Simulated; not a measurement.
Reaction (ligand exchange at the Si–S bond): `C=C[SiH2]S[SiH](Cl)Cl` + NH₃ → `N[SiH](Cl)Cl` + `C=C[SiH2]S`

Gas-phase electronic energies from the program, PBE0-D4/def2-TZVP geometries. CCSD(T)/CBS is the MP2 limit (def2-TZVPP, def2-QZVPP) plus CCSD(T) − MP2 in def2-TZVPP, frozen cores. This one scheme is used for every species. Functionals use def2-TZVPP. Each species was taken in one conformer, which may not be the lowest.

```json
{"level": "r2SCAN-D4", "ΔE (kJ/mol)": "5.9"}
{"level": "SCS-MP2/def2-TZVPP", "ΔE (kJ/mol)": "2.3"}
{"level": "HF/def2-QZVPP", "ΔE (kJ/mol)": "-25.5"}
{"level": "MP2/CBS(def2)", "ΔE (kJ/mol)": "14.1"}
```

**Question.** What does CCSD(T)/CBS give? (An estimate is asked.)

**Answer.** The program gave: +6.6 kJ/mol. The listed levels differ from it by -0.7, -4.3, -32.1, 7.5 kJ/mol.

Largest T1 diagnostic among the species: 0.011.

In def2-TZVPP, CCSD(T) changes the Hartree–Fock value by +26.9 kJ/mol (the triples alone add +5.9 kJ/mol) and MP2 changes it by +34.4 kJ/mol. The D4 term adds +21.2 kJ/mol with B3LYP and +12.6 kJ/mol with PBE0; it sums over pairs of atoms, weighted by their polarisabilities, and B3LYP, whose exchange is more repulsive, gets the larger term.

B3LYP here is the variant with VWN-RPA as its local correlation; programs differ in this.

CCSD(T)/CBS has its own doubt, a few kJ/mol and more with outer-core shells, so smaller differences from it don't rank the levels.

Wall times of runs on species here (4 to 13 atoms): PBE0-D4/def2-TZVPP single point (4 runs), 0.46 to 4.7 s each on 2 threads, plus one NVIDIA H100 GPU for one of the runs; PBE0-D4/def2-TZVP vibrational analysis (3 runs), 7.5 s to 3.6 min each on 2 threads. They ran on AMD EPYC 7R13 or Arm Neoverse V1. The hosts and some GPUs were shared with other jobs. The program was a development build.
